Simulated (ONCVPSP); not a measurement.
Configuration tests for copper (Cu) (ONCV)

copper (Cu), optimised norm-conserving Vanderbilt (ONCV), made with ONCVPSP 4.0.1 (LDA (Perdew-Wang 92), scalar-relativistic). Core [Ne] 3s2, reference 3p6 3d10 4s1. Waves: 4s: rc 2.05 bohr, ncon 4, nbas 7, qcut 2.9 1/bohr, 2 projectors, debl 2.5 Ha; 3p: rc 0.90 bohr, ncon 4, nbas 7, qcut 12.3 1/bohr, 2 projectors, debl 0.6 Ha; 3d: rc 1.15 bohr, ncon 4, nbas 8, qcut 11.3 1/bohr, 2 projectors, debl 1.4 Ha. Local part: polynomial inside 0.60 bohr (lpopt 3, dvloc0 0 Ha). Core correction: none.

In the p channel the program set the typed energies aside and used -2.647, 0.250 Ha.

Energies are relative to the spin-unpolarised reference configuration 3p6 3d10 4s1; without spin polarisation the order of configurations can differ from experiment. Not all tests gave a result: 1 of 4 tests not solved or not reliable.

```json
{"valence configuration": "3p6 3d10 4s0", "charge": "+1", "ΔE all-electron (eV)": "8.429", "error AE − PS (meV)": "-7.3"}
{"valence configuration": "3p6 3d9 4s0", "charge": "+2", "ΔE all-electron (eV)": "30.118", "error AE − PS (meV)": "+11"}
{"valence configuration": "3p5 3d10 4s1", "charge": "+1", "ΔE all-electron (eV)": "79.468", "error AE − PS (meV)": "-75"}
```

Levels in the configuration 3p6 3d10 4s0:

| level | all-electron (eV) | pseudo (eV) |
| --- | --- | --- |
| 3p | -80.748 | -80.689 |
| 3d | -14.007 | -13.996 |

Note: ghosts flagged at negative energy: s at -200.2 eV; no localised positive-energy state flagged. A true bound ghost makes a file unfit for plane-wave use.

Time and hardware: the ONCVPSP run behind this took 4.6 s of wall time on one thread (processor not recorded).
